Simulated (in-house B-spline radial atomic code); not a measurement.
Ionisation energies along the 59-electron series, configuration [Kr] 4d10 4f13, as differences of self-consistent energies. Dirac energy differences include first-order Breit, QED and recoil terms. NIST's values go from ground level to ground level; the uncertainty of those that are theory runs from under 0.1 % in few-electron ions to several per cent in heavy many-electron ones. Computed with a B-spline radial code for spherical atoms: Dirac-Hartree-Fock, average of the configuration, finite nuclei.

For ions that NIST doesn't list, the configuration is carried over from the isoelectronic series.

| ion | configuration after | ionisation energy (eV) | IE/(q+1)² (eV) | Breit and QED recoil part (eV) | tabulated value (eV) | computed minus tabulated (eV) |
| --- | --- | --- | --- | --- | --- | --- |
| No43+ | [Kr] 4d10 4f12 | 2167.6 | 1.1196 | -0.73038 | 2010 | 158 |
| Lr44+ | [Kr] 4d10 4f12 | 2258.0 | 1.115 | -0.79195 | 2100 | 158 |
| Rf45+ | [Kr] 4d10 4f12 | ? | ? | ? | - | - |
| Db46+ | [Kr] 4d10 4f12 | ? | ? | ? | - | - |
| Sg47+ | [Kr] 4d10 4f12 | 2539.2 | 1.1021 | -0.99364 | - | - |
| Bh48+ | [Kr] 4d10 4f12 | 2636.3 | 1.098 | -1.0667 | - | - |
| Hs49+ | [Kr] 4d10 4f12 | 2735.2 | 1.0941 | -1.1428 | - | - |
| Mt50+ | [Kr] 4d10 4f12 | 2835.8 | 1.0903 | -1.2221 | - | - |
| Ds51+ | [Kr] 4d10 4f12 | 2938.1 | 1.0866 | -1.3045 | - | - |
| Rg52+ | [Kr] 4d10 4f12 | ? | ? | ? | - | - |
| Cn53+ | [Kr] 4d10 4f12 | 3147.7 | 1.0795 | -1.4791 | - | - |
| Fl55+ | [Kr] 4d10 4f12 | 3364.2 | 1.0728 | -1.6676 | - | - |
| Mc56+ | [Kr] 4d10 4f12 | 3475.0 | 1.0696 | -1.7672 | - | - |
| Lv57+ | [Kr] 4d10 4f12 | 3587.5 | 1.0665 | -1.8707 | - | - |
| Ts58+ | [Kr] 4d10 4f12 | 3701.7 | 1.0634 | -1.9779 | - | - |
| Og59+ | [Kr] 4d10 4f12 | 3817.7 | 1.0605 | -2.0892 | - | - |

(1) Fill in the row of Rf45+.

(2) Fill in the row of Db46+.

(3) Fill in the row of Rg52+.

Where a p, d or f electron is removed, the computed value is a mean over both j, so it misses the tabulated one by a part of the spin-orbit splitting; averaging over terms and missing correlation add to the gap, relatively most at low charge.

## Answers

(1) ionisation energy (eV): 2350.0; IE/(q+1)² (eV): 1.1106; Breit and QED recoil part (eV): -0.8563.

(2) ionisation energy (eV): 2443.7; IE/(q+1)² (eV): 1.1063; Breit and QED recoil part (eV): -0.92351.

(3) ionisation energy (eV): 3042.0; IE/(q+1)² (eV): 1.083; Breit and QED recoil part (eV): -1.3901.

Timing: 32 timed runs behind this needed 0.53 to 1.5 s of wall time each (median 0.89 s), on one thread (processor not recorded).
